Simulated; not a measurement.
One change: `[F][AlH][CH2]S` becomes `[CH3][AlH][CH2]S`.

PBE0-D4/def2-TZVP geometries, multiplicity 1. Each molecule was computed in one conformer, which needn't be the lowest. `[CH3][AlH][CH2]S` holds a close contact that its SMILES doesn't draw: S···Al 2.50 Å.

```csv
property,`[F][AlH][CH2]S`
HOMO energy (PBE0/def2-TZVPP) / eV,-6.88
HOMO–LUMO gap (ωB97M-V/def2-TZVPP) / eV,9.64
"ideal-gas entropy at 298 K and 1 bar (rigid rotor, harmonic PBE0-D4/def2-TZVP) / J/(mol·K)",338
zero-point energy (PBE0-D4/def2-TZVP) / kJ/mol,118.8
HOMO energy (B3LYP/def2-TZVPP) / eV,-6.64
HOMO energy (ωB97M-V/def2-TZVPP) / eV,-9.12
```

Question: What does the change do to each property? (Best estimate.)

Answer: Computed: 
```tsv
property	`[CH3][AlH][CH2]S`	shift
HOMO energy (PBE0/def2-TZVPP) / eV	-6.99	-0.11
HOMO–LUMO gap (ωB97M-V/def2-TZVPP) / eV	10.59	0.95
ideal-gas entropy at 298 K and 1 bar (rigid rotor, harmonic PBE0-D4/def2-TZVP) / J/(mol·K)	345	7
zero-point energy (PBE0-D4/def2-TZVP) / kJ/mol	206.4	87.6
HOMO energy (B3LYP/def2-TZVPP) / eV	-6.78	-0.14
HOMO energy (ωB97M-V/def2-TZVPP) / eV	-9.16	-0.04
```

With PBE0 the HOMO falls by 0.11 eV and the LUMO rises by 0.93 eV, so the gap widens by about 1.04 eV. PBE moves the HOMO by -0.19 eV and ωB97M-V by -0.04 eV. The zero-point energy changes by 87.6 kJ/mol with +9 modes. Modes under 60 cm⁻¹, often nearly free rotors, make the harmonic entropy too high.

B3LYP here is the variant with VWN-RPA as its local correlation; programs differ in this.

Positive LUMOs are unbound, so they and the gaps depend on the basis.

Wall-clock times of runs on species here (8 to 11 atoms): PBE0-D4/def2-TZVPP single point (2 runs), 3.7 to 5 s each; B97M-V/def2-TZVPP single point (2 runs), 12 to 16 s each; wB97M-V/def2-TZVPP single point (2 runs), 14 to 18 s each; PBE0-D4/def2-TZVP relaxation (2 runs), 22 to 55 s each; PBE0-D4/def2-TZVP vibrational analysis (2 runs), 2 to 3.6 min each. They ran on 2 threads of Arm Neoverse V1. The hosts were shared, so the times are rough. The program was a development build.
